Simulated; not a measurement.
Ru V, 40 electrons, occupied as [Ar] 3d10 4s2 4p5 4d4 5s1 (not the ground configuration). All-electron calculation, Dirac Kohn-Sham, PBEsol, spin-unpolarised, spherical densities, point nucleus; open shells fill j = l - 1/2 first. Program: a radial shooting solver on a logarithmic mesh with Libxc functionals.

Spin-orbit splittings of the eigenvalues, e(l+1/2) - e(l-1/2), with zeta = 2 splitting/(2l+1) and mean radii in bohr:

\begin{tabular}{lrrrrr}
shell & occ. & splitting (eV) & zeta (eV) & <r> j=l-1/2 & <r> j=l+1/2 \\ \hline
2p & 6 & 130.8 & 87.21 & 0.1236 & 0.1284 \\
3p & 6 & 22.24 & 14.82 & 0.3956 & 0.4062 \\
3d & 10 & 4.339 & 1.736 & 0.3816 & 0.3851 \\
4p & 5 & 3.722 & 2.481 & 1.063 & 1.088 \\
4d & 4 & 0.4997 & 0.1999 & 1.319 & 1.328 \\
4f & 0 & 0.009800 & 0.002800 & 2.561 & 2.564 \\
5p & 0 & 0.6956 & 0.4637 & 2.566 & 2.615 \\
5d & 0 & 0.09584 & 0.03833 & 3.353 & 3.367 \\
\end{tabular}

Timing: the run behind this took 0.15 s of wall time on one thread of Intel Xeon Platinum 8488C. The host was shared, so the time is rough.
